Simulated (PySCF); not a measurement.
# Multinuclear NMR of C₈H₁₀F₂

Cartesian coordinates in Å; atom numbers follow the order of the lines, from 1:
```xyz
20

C    -2.142    1.455   -0.434
C    -0.910    0.982   -0.543
C    -0.476   -0.317   -0.009
C    -1.340   -1.479   -0.187
C    -2.249   -1.655   -1.134
F    -2.982   -2.766   -1.244
F    -2.579   -0.826   -2.117
C     0.685   -0.474    0.647
C     1.700    0.586    0.912
C     2.955    0.355    0.065
H    -2.926    0.905    0.059
H    -2.413    2.419   -0.830
H    -0.146    1.576   -1.024
H    -1.199   -2.312    0.486
H     0.952   -1.460    1.006
H     1.979    0.551    1.969
H     1.292    1.575    0.706
H     2.706    0.387   -0.994
H     3.696    1.123    0.270
H     3.391   -0.617    0.284
```

All values are calculated (PySCF 2.14): GIAO PBE0/pcSseg-1 shieldings, structure optimised with GFN2-xTB. No solvent model, one conformer, equivalent nuclei averaged, non-relativistic Hamiltonian.

Predict the ¹⁹F NMR data.

## Answers


```
atoms       environment  σ (ppm)  δ (ppm)
   F7  vinylic fluorine    236.0    -67.0
   F6  vinylic fluorine    253.6    -82.8
```

Shieldings were converted by a linear fit to measured shifts: ¹⁹F (scatter 6.0 ppm rms, 7.0 ppm with the 5 outliers that the fit left out vs CFCl3, solution or neat liquid, with a term for F on sp3 carbon). Occasional misses reach two or three times the rms, and more in compound classes unlike the fitted ones.

On a 300 MHz spectrometer ¹⁹F resonates near 282.3 MHz, so 1 ppm is 282.3 Hz.

The PBE0/pcSseg-1 NMR shielding run behind this (20 atoms in its input) took 46 s of wall time on one thread of Arm Neoverse V2, with a peak memory of 1 GiB. The host was shared with other jobs.
